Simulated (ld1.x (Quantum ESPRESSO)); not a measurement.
**Debugging a pseudopotential input (Ir, ld1.x (Quantum ESPRESSO) 7.5)**

Command:

```bash
ld1.x < Ir.in > Ir.out
```

Input:

```
&input
   title='Ir', zed=77., rel=1, dft='PBE', iswitch=3,
   config='[Xe] 4f14 5d7 6s2 6p0',
   nld=4, rlderiv=4.10, eminld=-7.0, emaxld=5.0, deld=0.02
 /
 &inputp
   pseudotype=2, tm=.true., lloc=-2, rcloc=1.20,
   nlcc=.false.,
   file_pseudopw='Ir.UPF', file_wfcaegen='ae.wfc', file_wfcncgen='nc.wfc', file_beta='beta', file_chi='chi'
 /
5
6S  1  0   2.00   0.00  2.35  2.35  0.0
6P  2  1   0.00   0.00  3.80  3.80  0.0
5D  3  2   7.00   0.00  1.40  1.40  0.0
4F  4  3  14.00   0.00  1.05  1.05  0.0
 &test
   configts(1)='4f14 5d7 6s2 6p0'
 /
```

This is an input that runs to its end, with one change: count of waves off by +1. The unchanged file is no sound one. Note: ghost states, extra bound levels that the all-electron valence spectrum of the same l lacks: s at -115.5 eV, p at -41.5 eV. A true bound ghost makes a file unfit for plane-wave use.

Question: How does the run end?

Answer: The program refuses the input: "read_psconfig: reading pseudo wavefunctions configuration".

```
Program LD1 v.7.5

 %%%%%%%%%%%%%%%%%%%%%%%%%%%%%%%%%%%%%%%%%%%%%%%%%%%%%%%%%%%%%%%%%%%%%%%%%%%%%%
     Error in routine read_psconfig (5010):
     reading pseudo wavefunctions configuration
 %%%%%%%%%%%%%%%%%%%%%%%%%%%%%%%%%%%%%%%%%%%%%%%%%%%%%%%%%%%%%%%%%%%%%%%%%%%%%%

     stopping ...
```
